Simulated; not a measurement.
Bh12+, configuration [Rn] 5f9.

Method: non-relativistic Kohn-Sham, TPSS, spin-polarised, spherical densities, point nucleus; open shells are filled with parallel spins first (spin-orbit coupling, left out, can overturn this in heavy ions); meta-GGA in the generalised Kohn-Sham scheme; relativity is left out, which matters for an element this heavy; computed with a radial shooting solver on a logarithmic mesh with Libxc functionals.

Energy parts (hartree):
| part | energy |
|---|---|
| total | -36691.7712 |
| kinetic | 36685.9362 |
| electron-nucleus | -86235.9375 |
| Hartree | 13405.7215 |
| exchange-correlation | -547.4914 |

Orbitals (lengths in bohr, moments of r in powers of bohr; r(max) is where P^2 peaks):
orbital	occ.	eigenvalue (hartree)	<1/r>	<r^4>	r(max)
1s down	1	-5062.677	106.5	1.780e-07	0.009378
1s up	1	-5062.677	106.5	1.780e-07	0.009378
2s up	1	-912.3964	25.40	0.00002720	0.05052
2s down	1	-912.3927	25.40	0.00002719	0.05052
2p up	3	-887.2336	25.45	0.00001672	0.03904
2p down	3	-887.2314	25.45	0.00001672	0.03904
3s up	1	-248.1520	10.14	0.0008338	0.1353
3s down	1	-248.0879	10.14	0.0008338	0.1353
3p up	3	-235.4670	10.11	0.0007127	0.1264
3p down	3	-235.4082	10.11	0.0007126	0.1263
3d up	5	-211.8408	10.08	0.0004408	0.09790
3d down	5	-211.7970	10.08	0.0004406	0.09789
4s up	1	-74.07709	4.741	0.01438	0.2891
4s down	1	-74.06060	4.741	0.01436	0.2891
4p up	3	-67.90577	4.672	0.01433	0.2846
4p down	3	-67.88602	4.673	0.01431	0.2847
4d up	5	-56.35223	4.543	0.01377	0.2706
4d down	5	-56.32418	4.543	0.01374	0.2707
4f up	7	-40.15431	4.357	0.01147	0.2232
4f down	7	-40.10399	4.357	0.01145	0.2233
5s up	1	-23.42010	2.328	0.2051	0.5696
5s down	1	-23.24757	2.331	0.2048	0.5689
5p up	3	-20.76144	2.249	0.2310	0.5794
5p down	3	-20.58558	2.251	0.2309	0.5785
5d up	5	-15.95317	2.083	0.3028	0.6000
5d down	5	-15.77292	2.084	0.3041	0.5989
5f up	7	-9.84194	1.780	0.5540	0.6424
5f down	2	-9.66583	1.775	0.5679	0.6415
6s up	1	-9.03152	1.149	2.836	1.109
6s down	1	-8.96023	1.138	2.902	1.114
6p up	3	-8.03770	1.085	3.523	1.161
6p down	3	-7.97763	1.075	3.606	1.167

The highest occupied level is 6p down at -217.08 eV. Virial ratio -V/T = 2.00016. The spin density at the nucleus is -0.127 e/bohr^3 (1s 0.009, 2s -0.734, 3s -2.162, 4s -0.640, 5s -2.376, 6s 5.776).

The run behind this took 0.24 s on one thread (processor not recorded).
